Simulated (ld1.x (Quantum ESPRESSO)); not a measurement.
**curium (Cm) TM: all-electron and pseudo phase curves**

| Property | Result |
| --- | --- |
| Element | Cm |
| Generator | ld1.x (Quantum ESPRESSO) 7.5 |
| Type | norm-conserving Troullier–Martins (Kleinman–Bylander form) |
| Functional | PBE |
| Relativity | scalar-relativistic |
| Frozen core | [Xe] 4f14 5d10 |
| Valence charge | 18 |
| Reference configuration | 5f7 6s2 6p6 6d1 7s1 7p0 (charge +1) |
| Partial waves | 6s (bound): rc 1.45 bohr; 6p (bound): rc 2.45 bohr; 6d (bound): rc 2.25 bohr; 5f (bound): rc 1.25 bohr |
| Local potential | all-electron potential smoothed inside 2.00 bohr (lloc = -1) |
| Core correction | a·sin(br)/r model core inside 0.82 bohr |

Occupied shells without a wave of their own: 7s. They enter only through the test configuration that unscreens the potential, and ld1.x also counts them in the model core charge.

The phase is arctan(r·u′/u) with u = r·R(r), unwrapped; energies in Ry, scanned from -7 to 5 Ry. A pole is an energy at which the radial function vanishes at the test radius. The pseudo phase is shifted by a multiple of π to meet the all-electron one at the reference energy, and phase errors are pseudo minus all-electron; the curves can meet again beyond the range given. Levels narrower than the energy grid can be missing from the lists of poles.

| channel | radius (bohr) | reference energy (Ry) | poles, all-electron | poles, pseudo | unbroken range about the reference energy with phases within 0.05 rad | phase error 1 Ry above the reference energy (rad) |
| --- | --- | --- | --- | --- | --- | --- |
| s | 2.66 | -4.59 | -4.49, 3.21 | -4.49, 3.43 | below -0.5 | +0.000 |
| p | 2.66 | -2.38 | -1.98 | -1.98, 3.63 | below 0.2 | -0.003 |
| d | 2.66 | -0.58 | 0.90 | 0.86 | below 2.6 | -0.004 |
| f | 2.66 | -0.97 | -0.85, 4.59 | -0.85, 4.97 | below 1.2 | +0.004 |

ld1.x takes every shell without a wave as core, so the model core holds the 7s electrons as well and exchange and correlation see them twice. This cancels in the reference configuration, but the file is broken for other ones, and its errors say nothing about a proper core correction.

Phases in the f channel:

```json
{"E (Ry)": "-7.00", "all-electron": "1.430", "pseudo": "1.430"}
{"E (Ry)": "-6.74", "all-electron": "1.427", "pseudo": "1.427"}
{"E (Ry)": "-6.48", "all-electron": "1.424", "pseudo": "1.424"}
{"E (Ry)": "-6.22", "all-electron": "1.421", "pseudo": "1.421"}
{"E (Ry)": "-5.96", "all-electron": "1.418", "pseudo": "1.418"}
{"E (Ry)": "-5.70", "all-electron": "1.415", "pseudo": "1.415"}
{"E (Ry)": "-5.44", "all-electron": "1.411", "pseudo": "1.411"}
{"E (Ry)": "-5.18", "all-electron": "1.407", "pseudo": "1.407"}
{"E (Ry)": "-4.92", "all-electron": "1.403", "pseudo": "1.403"}
{"E (Ry)": "-4.66", "all-electron": "1.398", "pseudo": "1.398"}
{"E (Ry)": "-4.40", "all-electron": "1.393", "pseudo": "1.393"}
{"E (Ry)": "-4.14", "all-electron": "1.388", "pseudo": "1.388"}
{"E (Ry)": "-3.88", "all-electron": "1.382", "pseudo": "1.382"}
{"E (Ry)": "-3.62", "all-electron": "1.375", "pseudo": "1.375"}
{"E (Ry)": "-3.36", "all-electron": "1.367", "pseudo": "1.367"}
{"E (Ry)": "-3.10", "all-electron": "1.358", "pseudo": "1.359"}
{"E (Ry)": "-2.84", "all-electron": "1.348", "pseudo": "1.348"}
{"E (Ry)": "-2.58", "all-electron": "1.336", "pseudo": "1.336"}
{"E (Ry)": "-2.32", "all-electron": "1.321", "pseudo": "1.321"}
{"E (Ry)": "-2.06", "all-electron": "1.301", "pseudo": "1.301"}
{"E (Ry)": "-1.80", "all-electron": "1.272", "pseudo": "1.273"}
{"E (Ry)": "-1.54", "all-electron": "1.223", "pseudo": "1.224"}
{"E (Ry)": "-1.28", "all-electron": "1.091", "pseudo": "1.093"}
{"E (Ry)": "-1.02", "all-electron": "-0.693", "pseudo": "-0.692"}
{"E (Ry)": "-0.76", "all-electron": "-1.666", "pseudo": "-1.665"}
{"E (Ry)": "-0.50", "all-electron": "-1.778", "pseudo": "-1.776"}
{"E (Ry)": "-0.24", "all-electron": "-1.838", "pseudo": "-1.835"}
{"E (Ry)": "0.02", "all-electron": "-1.890", "pseudo": "-1.885"}
{"E (Ry)": "0.28", "all-electron": "-1.947", "pseudo": "-1.940"}
{"E (Ry)": "0.54", "all-electron": "-2.018", "pseudo": "-2.007"}
{"E (Ry)": "0.80", "all-electron": "-2.119", "pseudo": "-2.099"}
{"E (Ry)": "1.06", "all-electron": "-2.272", "pseudo": "-2.235"}
{"E (Ry)": "1.32", "all-electron": "-2.531", "pseudo": "-2.457"}
{"E (Ry)": "1.58", "all-electron": "-2.969", "pseudo": "-2.831"}
{"E (Ry)": "1.84", "all-electron": "-3.531", "pseudo": "-3.359"}
{"E (Ry)": "2.10", "all-electron": "-3.963", "pseudo": "-3.832"}
{"E (Ry)": "2.36", "all-electron": "-4.217", "pseudo": "-4.129"}
{"E (Ry)": "2.62", "all-electron": "-4.367", "pseudo": "-4.305"}
{"E (Ry)": "2.88", "all-electron": "-4.463", "pseudo": "-4.416"}
{"E (Ry)": "3.14", "all-electron": "-4.530", "pseudo": "-4.491"}
{"E (Ry)": "3.40", "all-electron": "-4.580", "pseudo": "-4.546"}
{"E (Ry)": "3.66", "all-electron": "-4.618", "pseudo": "-4.588"}
{"E (Ry)": "3.92", "all-electron": "-4.650", "pseudo": "-4.621"}
{"E (Ry)": "4.18", "all-electron": "-4.676", "pseudo": "-4.649"}
{"E (Ry)": "4.44", "all-electron": "-4.700", "pseudo": "-4.672"}
{"E (Ry)": "4.70", "all-electron": "-4.721", "pseudo": "-4.693"}
{"E (Ry)": "4.96", "all-electron": "-4.741", "pseudo": "-4.712"}
```

Time and hardware: the calculation behind this took 2.6 s on one thread (processor not recorded).
